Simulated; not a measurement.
Cm IV, 93 electrons, occupied as [Hg] 5f(up 3.5, down 3.5) 6p(up 3, down 3) (fractional occupations, a model configuration). All-electron calculation, scalar-relativistic Kohn-Sham, PBE, spin-polarised, spherical densities, point nucleus. Program: a radial shooting solver on a logarithmic mesh with Libxc functionals.

X-ray form factor f0, the Fourier transform of the density (f0(0) = 93):

| sin(theta)/lambda (1/angstrom) | f0 (electrons) |
|---|---|
| 0.05 | 92.088 |
| 0.1 | 89.522 |
| 0.15 | 85.735 |
| 0.2 | 81.272 |
| 0.25 | 76.622 |
| 0.3 | 72.126 |
| 0.4 | 64.203 |
| 0.5 | 57.753 |
| 0.6 | 52.400 |
| 0.8 | 43.846 |
| 1 | 37.341 |
| 1.25 | 31.096 |
| 1.5 | 26.092 |
| 2 | 18.855 |

The run behind this took 2.7 s of wall time on one thread (processor not recorded).
